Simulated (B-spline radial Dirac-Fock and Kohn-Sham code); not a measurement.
**Lr³⁺: non-radiative channels of the 4f5/2 vacancy**

System: the Lr³⁺ ion in the configuration [Rn] 5f14.

Method: a relativistic independent-particle model: LDA orbitals of the hole state, radiative multipoles to third order, Auger rates from the Coulomb interaction with a continuum orbital, Dirac-Fock energies. Computed with a radial atomic solver. Kinetic energies are configuration averages from the vacuum level; the two-hole energies are estimated from single-hole states.

```tsv
transition	kinetic energy (eV)	width (meV)	share (%)
N6-O2O5	34.18	36.4	3.5
N6-O1O6	96.23	82.4	7.8
N6-O3O4	133.8	42.4	4.0
N6-O3O5	152.9	28.9	2.7
N6-O2O6	187.3	77.6	7.4
N6-O3O6	303.2	116	11.0
N6-O4O6	438.3	103	9.8
N6-O5O6	454.1	156	14.8
N6-O6O6	605.8	93.2	8.9
N6-O6O7	608.0	152	14.4
```

The listed channels hold 84 % of the non-radiative rate. Summed by principal shells, of 1.05 eV in all: NOO 92.7 %, NOP 7.3 %.
